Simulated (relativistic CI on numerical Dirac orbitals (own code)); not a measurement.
# Slater and spin-orbit integrals, Mt²⁰⁺

Calculated at this level of theory: Dirac-Coulomb-Breit CI, orbitals from a KLI potential per configuration, model QED (radiative potential, 1s self-energy scaled to tabulated hydrogen-like ionisation energies), unscaled Slater integrals (own radial code, finite nucleus).

Slater integrals F^k, G^k are unscaled and averaged over j, outside the closed core [Xe] 4f14 5d10; ζ comes from projecting the Hamiltonian with its Breit term on Σ l·s of the shell.

- 5f8.6s2.6p: F^2(5f,5f) = 150350, F^4(5f,5f) = 101780, F^6(5f,5f) = 76321, ζ(5f) = 13170, F^2(5f,6p) = 96422, G^2(5f,6p) = 43389, G^4(5f,6p) = 36364, ζ(6p) = 300400 cm⁻¹; <r>(5f) = 0.681, <r^2>(5f) = 0.5288, <r>(6p) = 1.01, <r^2>(6p) = 1.136 (bohr units).
- 5f10.6s: F^2(5f,5f) = 148930, F^4(5f,5f) = 100750, F^6(5f,5f) = 75510, ζ(5f) = 12621, G^3(5f,6s) = 59850 cm⁻¹; <r>(5f) = 0.6879, <r^2>(5f) = 0.5395, <r>(6s) = 0.8977, <r^2>(6s) = 0.8928 (bohr units).
- 5f8.6s2.7s: F^2(5f,5f) = 150970, F^4(5f,5f) = 102260, F^6(5f,5f) = 76706, ζ(5f) = 13136, G^3(5f,7s) = 11702 cm⁻¹; <r>(5f) = 0.6786, <r^2>(5f) = 0.5247, <r>(7s) = 1.491, <r^2>(7s) = 2.456 (bohr units).

Averages of the first 4 configurations, taken without configuration mixing, which lowers the lowest level and can move excited configurations by several eV; other configurations of the list can lie among them:

| Configuration | Parity | States | Average energy above the lowest level (eV) |
| --- | --- | --- | --- |
| 5f8.6s2.6p | odd | 18018 | 59.3 |
| 5f10.6s | even | 2002 | 48.2 |
| 5f8.6s2.7s | even | 6006 | 191.5 |
| 5f8.6s2.8s | even | 6006 | 289.6 |

Timing: the calculation behind this took 2.8 s (wall time) on one thread (processor not recorded).
